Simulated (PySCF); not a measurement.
Compound: RuCp(dmpd), C12H16Ru (singlet state).
SMILES: `C[C]12=[CH2]->[Ru+2]<-1345678(<-[CH2]=[C]->3(C)[CH-]->42)<-[cH]1[cH]->5[cH]->6[cH-]->7[cH]->81`

The closed-shell ground state was solved at several levels (PySCF, density fitting, gas phase). Isolated species at its PBE0-D3(BJ)/def2-SVP geometry, gas phase. Atoms past krypton carry effective core potentials; spin–orbit coupling is left out.

| level | basis functions | total energy (Eh) | HOMO (eV) | LUMO (eV) | gap (eV) | dipole (D) |
| --- | --- | --- | --- | --- | --- | --- |
| wB97X-D/def2-SVPD | 402 | -561.3667 | -7.56 | 1.85 | 9.41 | 1.29 |
| PBE0/pcSseg-1 (def2-TZVP on Ru) | 324 | -561.2193 | -5.76 | 0.22 | 5.98 | 1.32 |

Task: Estimate the row for wB97X-D/pcSseg-1 (def2-TZVP on Ru), a basis of 324 functions; the other rows only guide the guess.

Result: Total energy -561.6384 Eh, HOMO -7.54 eV, LUMO 1.98 eV, gap 9.52 eV, dipole 1.35 D.

Task: Over all these levels, which gives the widest orbital gap and which the narrowest?

Result: wB97X-D/pcSseg-1 (def2-TZVP on Ru) (range-separated hybrid) has the widest, 9.52 eV, and PBE0/pcSseg-1 (def2-TZVP on Ru) (global hybrid, 25 % exact exchange) the narrowest, 5.98 eV. The two share the basis. From the narrowest to the widest the HOMO moves by -1.78 eV and the LUMO by +1.76 eV.

Task: How far do the dipole and the HOMO energy spread over the levels?

Result: The dipole runs from 1.29 to 1.35 D (mean 1.32 D) and the HOMO from -7.56 to -5.76 eV.

wB97X-D is run here without its empirical dispersion term; that term would change no orbital, density or response property at a fixed geometry.

Wall times with 29 atoms in the input: PBE0/pcSseg-1 Ru:def2-TZVP NMR shielding, 90 s; wB97X-D/pcSseg-1 Ru:def2-TZVP NMR shielding, 93 s; TDDFT wB97X-D/def2-SVPD, 2.8 min. They ran on 2 threads of Intel Xeon Platinum 8581C. The times give a sense of scale, and aren't a controlled comparison. The hosts were shared with other jobs.
